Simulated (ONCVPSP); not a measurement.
## Building the ONCV potential for Yb (PBE, scalar-relativistic).

ONCVPSP 4.0.1 was run on this input:

```
# ATOM AND REFERENCE CONFIGURATION
# atsym  z   nc   nv     iexc    psfile
  Yb 70.00    9    5        4      upf
#
#   n    l    f
    1    0    2.00
    2    0    2.00
    2    1    6.00
    3    0    2.00
    3    1    6.00
    3    2   10.00
    4    0    2.00
    4    1    6.00
    4    2   10.00
    4    3   13.00
    5    0    2.00
    5    1    6.00
    5    2    1.00
    6    0    2.00
#
# PSEUDOPOTENTIAL AND OPTIMIZATION
# lmax
    3
#
#   l,   rc,      ep,       ncon, nbas, qcut
    0    2.20    0.00    4    8    4.10
    1    2.10    0.00    5    8    6.40
    2    3.55    0.00    4    8    4.70
    3    0.95    0.00    4    9   14.90
#
# LOCAL POTENTIAL
# lloc, lpopt,  rc(5),   dvloc0
    4    5    0.60    0.00
#
# VANDERBILT-KLEINMAN-BYLANDER PROJECTORs
# l, nproj, debl
    0    2    2.80
    1    1    2.90
    2    2    3.50
    3    2    2.80
#
# MODEL CORE CHARGE
# icmod, fcfact, rcfact
    2    0.25    0.95
#
# LOG DERIVATIVE ANALYSIS
# epsh1, epsh2, depsh
   -4.00    5.00    0.02
#
# OUTPUT GRID
# rlmax, drl
    6.00    0.01
#
# TEST CONFIGURATIONS
# ncnf
    4
# nvcnf
#   n    l    f
    5
    4    3   14.00
    5    0    2.00
    5    1    6.00
    5    2    0.00
    6    0    2.00
#
    5
    4    3   14.00
    5    0    2.00
    5    1    6.00
    5    2    0.00
    6    0    1.00
#
    5
    4    3   14.00
    5    0    2.00
    5    1    6.00
    5    2    0.00
    6    0    0.00
#
    5
    4    3   13.00
    5    0    2.00
    5    1    6.00
    5    2    1.00
    6    0    1.00
#
```

Command:

```bash
oncvpsp.x < Yb.dat > Yb.out
```

Resulting log (shortened: citation, most of the input echo, consistency checks and plot data are left out):

```
[... start of the log left out ...]
       2                       -2.944024     27.21  WARNING - GHOST(-)
   3   2       -0.068370       -0.067947     27.21

   4   3       -0.353227       -0.346522    542.05

 Testing for highly-localized positive-energy ghosts
       l    <radius>/rc     E Basis Diag.   E Cutoff

       0        0.798496        1.994973     54.58  WARNING - GHOST(+)

Test configuration 0

   n   l     f        eae           eps        diff
   1   0  2.0000-2250.99505482
   2   0  2.0000 -381.59758084
   2   1  6.0000 -336.31182457
   3   0  2.0000  -86.24646527
   3   1  6.0000  -72.59818079
   3   2 10.0000  -55.99239347
   4   0  2.0000  -17.19641484
   4   1  6.0000  -12.71295355
   4   2 10.0000   -6.81386260
   4   3 13.0000   -0.35324521   -0.35322705    1.82D-05
   5   0  2.0000   -2.18073494   -2.18073373    1.22D-06
   5   1  6.0000   -1.14000597   -1.14000705   -1.08D-06
   5   2  1.0000   -0.06836969   -0.06836982   -1.29D-07
   6   0  2.0000   -0.16808910   -0.16808819    9.11D-07

    Total energies and differences
      AE_ref= -1.40596194D+04  AE_tst= -1.40596194D+04  dif=  0.00D+00
      PS_ref= -2.42191521D+02  PS_tst= -2.42191521D+02  dif= -5.31D-12
      PSP excitation error=  5.31D-12

Test configuration 1

sratom123: lschfb convergence ERROR n,l,iter=   4   3   2
```

The run stopped because the all-electron bound-state solver failed for one shell.

The run took about 3.3 s on one core of a shared server CPU.
